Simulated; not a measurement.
Ca II, configuration [Ar] 4s1.

Method: Dirac Kohn-Sham, PBE, spin-unpolarised, spherical densities, finite nucleus; Fermi nuclear charge, rms radius 3.4776 fm; computed with a radial shooting solver on a logarithmic mesh with Libxc functionals.

Energy parts (eV):
total: -18506.374
kinetic: 18652.179
electron-nucleus: -43845.889
Hartree: 7662.576
exchange-correlation: -975.240

Orbitals (lengths in bohr, moments of r in powers of bohr; r(max) is where P^2 peaks; r(90%) holds 90 % of the orbital's charge):
orbital,occ.,eigenvalue (eV),r(90%),<1/r>,<r^4>,r(max)
1s1/2,2,-3955.873,0.137,19.74,0.0001626,0.05028
2s1/2,2,-421.2993,0.567,4.055,0.04385,0.3000
2p1/2,2,-344.1300,0.538,3.979,0.03621,0.2453
2p3/2,4,-340.4428,0.542,3.938,0.03718,0.2473
3s1/2,2,-53.9873,1.73,1.211,3.853,0.9936
3p1/2,2,-35.1352,1.95,1.085,6.215,1.044
3p3/2,4,-34.7498,1.96,1.077,6.369,1.050
3d3/2,0,-8.3513,3.46,0.6966,65.25,1.245
3d5/2,0,-8.3307,3.47,0.6950,65.78,1.247
4s1/2,1,-8.9652,5.30,0.3609,333.6,3.143
4p1/2,0,-5.9521,6.52,0.2919,759.0,3.817
4p3/2,0,-5.9218,6.55,0.2906,770.8,3.834

The highest occupied level is 4s1/2 at -8.965 eV. Summed over all electrons, <r^2> = 30.27 bohr^2, which gives a Langevin (diamagnetic) susceptibility term of -24 x 10^-6 cm^3/mol. The electron density at the nucleus is 6164 e/bohr^3. The density falls to 0.001 e/bohr^3 at r = 4.30 bohr.

The run behind this took 0.12 s of wall time on one thread (processor not recorded).
